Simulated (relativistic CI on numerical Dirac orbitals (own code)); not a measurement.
## Line list: Electric-dipole lines, Th L

These numbers are calculated, not measured: Dirac-Coulomb-Breit CI, separate exchange-only KLI orbitals for each configuration, a model potential for QED, unscaled Slater integrals (own radial code, finite nucleus).

Configuration list (outside the closed core [Ar] 3d10): 4s2 4p6 4d5, 4s2 4p6 4d4 4f, 4s2 4p5 4d6, 4s 4p6 4d5 4f, 4p6 4d7, 4p5 4d8, 4s2 4p6 4d3 5s2, 4s2 4p6 4d2 4f 5s2, 4s 4p6 4d3 4f 5s2. Double excitations out of closed p, d and f shells are left out; levels of such configurations are missing from the list, as are those of other unlisted configurations, and high levels can miss mixing partners.

| λ vac (Å) | Lower | Upper | A (s⁻¹) | E lower (eV) | E upper (eV) |
| --- | --- | --- | --- | --- | --- |
| 34.383 | 4s2 4p6 4d5 2D_5/2 [1] | 4s2 4p6 4d4 4f 2D°_5/2 [143] | 6.94e+12 | 0.000 | 360.602 |
| 34.532 | 4s2 4p6 4d5 2D_5/2 [1] | 4s2 4p6 4d4 4f 2P°_3/2 [137] | 6.01e+12 | 0.000 | 359.041 |
| 34.687 | 4s2 4p6 4d5 2D_5/2 [1] | 4s2 4p6 4d4 4f 2F°_7/2 [134] | 5.38e+12 | 0.000 | 357.437 |
| 34.697 | 4s2 4p6 4d5 2D_5/2 [1] | 4s2 4p6 4d4 4f 4G°_5/2 [133] | 1.59e+11 | 0.000 | 357.333 |
| 34.766 | 4s2 4p6 4d5 2D_5/2 [1] | 4s2 4p6 4d4 4f 6H°_7/2 [131] | 3.52e+11 | 0.000 | 356.623 |
| 37.261 | 4s2 4p6 4d5 6S_5/2 [2] | 4s2 4p6 4d4 4f 2D°_5/2 [190] | 1.73e+11 | 43.430 | 376.175 |
| 37.628 | 4s2 4p6 4d5 6S_5/2 [2] | 4s2 4p6 4d4 4f 2F°_7/2 [179] | 6.99e+11 | 43.430 | 372.928 |
| 38.049 | 4s2 4p6 4d5 4D_3/2 [4] | 4s2 4p6 4d4 4f 2P°_3/2 [193] | 5.46e+11 | 50.837 | 376.687 |
| 38.117 | 4s2 4p6 4d5 2H_11/2 [5] | 4s2 4p5 4d6 2H°_9/2 [191] | 1.40e+11 | 51.082 | 376.359 |
| 38.188 | 4s2 4p6 4d5 2H_11/2 [5] | 4s2 4p6 4d4 4f 2G°_9/2 [188] | 2.50e+11 | 51.082 | 375.750 |
| 38.354 | 4s2 4p6 4d5 2H_11/2 [5] | 4s2 4p6 4d4 4f 2G°_9/2 [183] | 1.17e+11 | 51.082 | 374.344 |
| 38.384 | 4s2 4p6 4d5 4G_7/2 [3] | 4s2 4p6 4d4 4f 2F°_7/2 [179] | 3.55e+11 | 49.919 | 372.928 |
| 38.402 | 4s2 4p6 4d5 2H_11/2 [5] | 4s2 4p6 4d4 4f 2H°_9/2 [182] | 2.90e+11 | 51.082 | 373.945 |
| 38.521 | 4s2 4p6 4d5 2G_9/2 [6] | 4s2 4p6 4d4 4f 2G°_9/2 [188] | 1.26e+11 | 53.889 | 375.750 |
| 38.661 | 4s2 4p6 4d5 2D_5/2 [7] | 4s2 4p6 4d4 4f 2P°_3/2 [193] | 3.21e+11 | 55.992 | 376.687 |
| 39.001 | 4s2 4p6 4d5 2F_7/2 [9] | 4s2 4p6 4d4 4f 2D°_5/2 [190] | 3.53e+11 | 58.279 | 376.175 |
| 41.690 | 4s2 4p6 4d5 4G_7/2 [3] | 4s2 4p5 4d6 2G°_9/2 [121] | 9.14e+10 | 49.919 | 347.317 |
| 41.818 | 4s2 4p6 4d5 6S_5/2 [2] | 4s2 4p5 4d6 2F°_7/2 [101] | 1.16e+11 | 43.430 | 339.913 |
| 41.853 | 4s2 4p6 4d5 2H_11/2 [5] | 4s2 4p5 4d6 2G°_9/2 [121] | 1.58e+11 | 51.082 | 347.317 |
| 41.903 | 4s2 4p6 4d5 2H_11/2 [5] | 4s2 4p6 4d4 4f 2H°_11/2 [119] | 1.83e+11 | 51.082 | 346.967 |
| 42.147 | 4s2 4p6 4d5 2H_11/2 [5] | 4s2 4p5 4d6 2G°_9/2 [116] | 3.32e+11 | 51.082 | 345.252 |
| 42.151 | 4s2 4p6 4d5 2G_9/2 [6] | 4s2 4p5 4d6 4F°_7/2 [122] | 4.46e+11 | 53.889 | 348.030 |
| 42.220 | 4s2 4p6 4d5 4G_7/2 [3] | 4s2 4p6 4d4 4f 4P°_5/2 [113] | 2.97e+11 | 49.919 | 343.584 |
| 42.254 | 4s2 4p6 4d5 2G_9/2 [6] | 4s2 4p5 4d6 2G°_9/2 [121] | 1.84e+11 | 53.889 | 347.317 |
| 42.304 | 4s2 4p6 4d5 2G_9/2 [6] | 4s2 4p6 4d4 4f 2H°_11/2 [119] | 2.17e+11 | 53.889 | 346.967 |
| 42.318 | 4s2 4p6 4d5 2F_7/2 [9] | 4s2 4p5 4d6 2F°_5/2 [128] | 4.15e+11 | 58.279 | 351.258 |
| 42.354 | 4s2 4p6 4d5 2F_7/2 [9] | 4s2 4p5 4d6 2F°_7/2 [126] | 3.56e+11 | 58.279 | 351.012 |
| 42.399 | 4s2 4p6 4d5 4P_1/2 [8] | 4s2 4p6 4d4 4f 2D°_3/2 [125] | 3.22e+11 | 58.168 | 350.590 |
| 42.471 | 4s2 4p6 4d5 4D_3/2 [4] | 4s2 4p6 4d4 4f 2P°_3/2 [112] | 2.34e+11 | 50.837 | 342.763 |
| 42.476 | 4s2 4p6 4d5 6S_5/2 [2] | 4s2 4p6 4d4 4f 6D°_7/2 [95] | 2.14e+11 | 43.430 | 335.325 |
| 42.511 | 4s2 4p6 4d5 6S_5/2 [2] | 4s2 4p5 4d6 6P°_3/2 [94] | 3.28e+11 | 43.430 | 335.082 |
| 42.518 | 4s2 4p6 4d5 4G_7/2 [3] | 4s2 4p5 4d6 2F°_7/2 [109] | 1.60e+11 | 49.919 | 341.523 |
| 42.586 | 4s2 4p6 4d5 4D_3/2 [4] | 4s2 4p5 4d6 2F°_5/2 [110] | 1.47e+11 | 50.837 | 341.975 |
| 42.632 | 4s2 4p6 4d5 2D_5/2 [7] | 4s2 4p5 4d6 2F°_5/2 [117] | 1.94e+11 | 55.992 | 346.817 |
| 42.636 | 4s2 4p6 4d5 2F_7/2 [9] | 4s2 4p5 4d6 2G°_9/2 [124] | 1.73e+11 | 58.279 | 349.076 |
| 42.728 | 4s2 4p6 4d5 4G_7/2 [3] | 4s2 4p6 4d4 4f 2H°_9/2 [103] | 2.07e+11 | 49.919 | 340.091 |
| 42.750 | 4s2 4p6 4d5 6S_5/2 [2] | 4s2 4p5 4d6 2F°_5/2 [92] | 2.69e+11 | 43.430 | 333.452 |
| 42.782 | 4s2 4p6 4d5 2H_11/2 [5] | 4s2 4p5 4d6 2H°_11/2 [106] | 2.16e+11 | 51.082 | 340.886 |
| 42.916 | 4s2 4p6 4d5 2H_11/2 [5] | 4s2 4p6 4d4 4f 4I°_13/2 [102] | 3.04e+11 | 51.082 | 339.985 |
| 42.932 | 4s2 4p6 4d5 2G_9/2 [6] | 4s2 4p5 4d6 2G°_9/2 [111] | 1.43e+11 | 53.889 | 342.679 |
| 42.957 | 4s2 4p6 4d5 2D_5/2 [7] | 4s2 4p6 4d4 4f 4G°_7/2 [114] | 2.59e+11 | 55.992 | 344.616 |
| 42.989 | 4s2 4p6 4d5 2D_5/2 [1] | 4s2 4p5 4d6 2F°_7/2 [47] | 2.96e+11 | 0.000 | 288.410 |
| 42.989 | 4s2 4p6 4d5 2D_5/2 [1] | 4s2 4p5 4d6 2P°_3/2 [46] | 3.14e+11 | 0.000 | 288.409 |
| 43.156 | 4s2 4p6 4d5 2D_5/2 [1] | 4s2 4p5 4d6 2D°_5/2 [45] | 3.37e+11 | 0.000 | 287.291 |
| 43.201 | 4s2 4p6 4d5 2G_9/2 [6] | 4s2 4p5 4d6 2H°_11/2 [106] | 9.23e+10 | 53.889 | 340.886 |

Terms are leading LS components. Brackets give the number of a level in order of energy, since labels repeat. The list gives strong lines, with weight on those to low levels, without lines whose two gauges differ by over a factor of 2.5, among the lowest 200 of 1946 levels, so that lines to higher ones, which can be the strongest, are missing. Levels whose partners in the same complex of configurations lie outside the list can be far off, and so can their lines. Rates are taken at the computed energies, electric ones in the length gauge.

At this charge energies of transitions that change n are usually good to better than 1 %, and those within a shell (Δn = 0) to a few per cent.

LS names give the leading component of a level, which can be under half, so a name can repeat, a term be missing and a line seem to break the LS rules.

Cost: the run behind this took 1 s of wall time on one thread of Arm Neoverse V2. The host was shared, so the time is rough.
